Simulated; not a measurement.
Results of a calculation; reference values are marked as such.
Problem. All-electron atom: Lr+ in [Rn] 5f14 7s2. Level of theory: Dirac Kohn-Sham, SOGGA, spin-unpolarised, spherical densities, finite nucleus; Fermi nuclear charge, rms radius 5.95 fm (estimated from 0.836 A^(1/3) + 0.57 fm) (a radial shooting solver on a logarithmic mesh with Libxc functionals).

Spin-orbit splittings of the eigenvalues, e(l+1/2) - e(l-1/2), with zeta = 2 splitting/(2l+1) and mean radii in bohr:

shell  occ.  splitting (eV)  zeta (eV)  <r> j=l-1/2  <r> j=l+1/2
2p        6            6827       4551      0.03733      0.04918
3p        6               ?          ?       0.1149       0.1361
3d       10           303.5      121.4       0.1165       0.1225
4p        6           445.2      296.8       0.2620       0.3019
4d       10           77.59      31.04       0.2947       0.3059
4f       14           21.93      6.266       0.2873       0.2926
5p        6           118.5      78.99       0.5499       0.6330
5d       10           17.34      6.934       0.6868       0.7148
5f       14           2.656     0.7588       0.9755        1.010
6p        6           18.50      12.34        1.301        1.583

Estimate the 3p splitting.

Solution. 1619 eV (zeta = 1079 eV).

Timing: the calculation behind this needed 0.21 s of wall time on one thread (processor not recorded).
